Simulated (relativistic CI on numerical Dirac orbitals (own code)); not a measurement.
# At II: what numerical and physical settings do to a radial Dirac CI calculation

Reference input:

```
atom At  Z=85  charge=1  electrons=84
nucleus A=210  rms_radius_fm=5.5391
hamiltonian dirac-coulomb  breit=on  qed=on  c_scale=1
orbitals kli  potential=per-configuration
slater_scale 1
correlation none
mixing on
grid step=0.0125 r_max=161.8
scf mixing=0.4 start=green max_iterations=150 tolerance=2e-08 node_fill=0.05
configurations
  [Xe] 4f14 5d10 6s2 6p4
  [Xe] 4f14 5d10 6s2 6p3 6d
  [Xe] 4f14 5d10 6s 6p5
  [Xe] 4f14 5d10 6s2 6p3 7s
  [Xe] 4f14 5d10 6s2 6p2 6d2
end
```

Computed lowest total energy -22861.76040 Ha, first excitation 10308.0 cm⁻¹, 62 SCF steps. Runs with settings changed; * marks those that are bad on purpose:

```csv
Changed,Outcome,Lowest level,ΔE (Ha),First excitation (cm⁻¹),SCF steps,Message
node fill of the KLI weights 0.01,converged,6s2 6p4 3P_2,0.0106,10303.0,61,
"SCF tolerance 0.0001, QED terms off, Slater scale 1.2",converged,6s2 6p4 3P_2,-19.5,11684.3,44,
"QED terms off, nuclear radius 6.093 fm, grid step 0.02",converged,6s2 6p4 3P_2,-18.2,10307.4,62,
configuration list: overfill *,refused,,,,0,configuration [Xe] 4f14 5d10 6p7: a shell holds more than 4l+2 electrons
charge 2 *,refused,,,,0,"configuration [Xe] 4f14 5d10 6s2 6p4 has 84 electrons, the ion has 83"
```

With so few configurations and no correlation, terms lie too far apart (by 10 to 50 % near neutrality), their order can be wrong, and levels of other configurations are missing.
